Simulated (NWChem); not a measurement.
```tsv
	SMILES	formula	geometry optimised at
A	[OH][Sc]([OH])[OH]	ScH3O3	PBE0/def2-SVP
B	[CH3][AlH][S]C	C2H7AlS	B3LYP/6-31G* (spherical d)
C	COB(F)[SeH]	CH4BFOSe	PBE0/def2-SVP
D	CB[SiH3]	CH7BSi	PBE-D3(BJ)/def2-SVP
```

Problem. Rank by dipole moment, lowest first, as NWChem gives it at PBE0/cc-pVDZ. Flexible species stand in one conformer each, which need not be the lowest.

Solution. A (0.02 D), B (0.97 D), D (1.32 D), C (1.59 D)
